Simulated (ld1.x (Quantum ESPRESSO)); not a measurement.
Pseudopotential generation for francium: ultrasoft, LDA (PZ), fully relativistic.

| Quantity | Value |
| --- | --- |
| Element | Fr |
| Generator | ld1.x (Quantum ESPRESSO) 7.5 |
| Type | ultrasoft |
| Functional | LDA (PZ) |
| Relativity | fully relativistic |
| Frozen core | [Xe] 4f14 5d10 |
| Valence charge | 9 |
| Reference configuration | 6s2 6p6 6d0 7s0 7p1 |
| Partial waves | 6s (bound): rcut 2.60, rcutus 2.80 bohr; 7s (bound, empty): rcut 2.60, rcutus 2.80 bohr; 6p (bound): rcut 3.10, rcutus 3.55 bohr; 7p (bound): rcut 3.10, rcutus 3.55 bohr; 6d (bound, empty): rcut 3.15, rcutus 3.70 bohr; 6d channel at 0.6 Ry: rcut 3.15, rcutus 3.70 bohr |
| Local potential | all-electron potential smoothed inside 3.25 bohr (lloc = -1) |
| Core correction | Bessel-smoothed model core inside 2.25 bohr |
| Augmentation charge | PSQ, inside the norm-conserving radii |

Open shells are filled in proportion to 2j + 1 (rel_dist='average').

All-electron outer shells of the reference configuration (LDA (PZ), scalar-relativistic, ld1.x):

| shell | level (eV) | outermost node (bohr) | outermost maximum (bohr) |
| --- | --- | --- | --- |
| 5p | -145.07 | 0.44 | 0.79 |
| 5d | -59.20 | 0.47 | 0.91 |
| 6s | -30.19 | 0.88 | 1.58 |
| 6p | -13.78 | 1.01 | 1.93 |
| 7s | -3.11 | 2.11 | 4.36 |
| 7p | -1.30 | 2.77 | 6.83 |
| 6d | -1.13 | 1.28 | 3.61 |

(1) Is the overlap operator S = 1 + Σ q|β⟩⟨β| positive definite (Bessel basis up to 400 Ry)?

(2) Tests: 6s2 6p6 6d0 7s1 7p0; 6s2 6p6 6d0 7s0 7p0; 6s2 6p6 6d0 7s0.5 7p0; 6s1 6p6 6d0 7s1 7p0; 6s2 6p5 6d0 7s1 7p0; 6s2 6p6 6d1 7s0 7p0; 6s2 6p6 6d0.5 7s0.5 7p0. Which has the largest error in its energy relative to the reference configuration, and how large is it?

Answers

(1) No: its lowest eigenvalue is -1.161, in the p1/2 channel, so the generalised eigenproblem breaks down once the basis is large enough.

(2) 6s2 6p5 6d0 7s1 7p0, with +72 meV (all-electron minus pseudo) on +15.08 eV.

The ghost test of this file was not conclusive. Its overlap operator is not positive definite in a basis up to 400 Ry (lowest eigenvalue s -0.05, p1/2 -1.16, p3/2 -0.55), so the file is unfit for use: the generalised eigenproblem breaks down once the basis is large enough, and its test numbers describe a broken file.

Timing: the run behind this needed 3.3 s of wall time on one thread (processor not recorded).
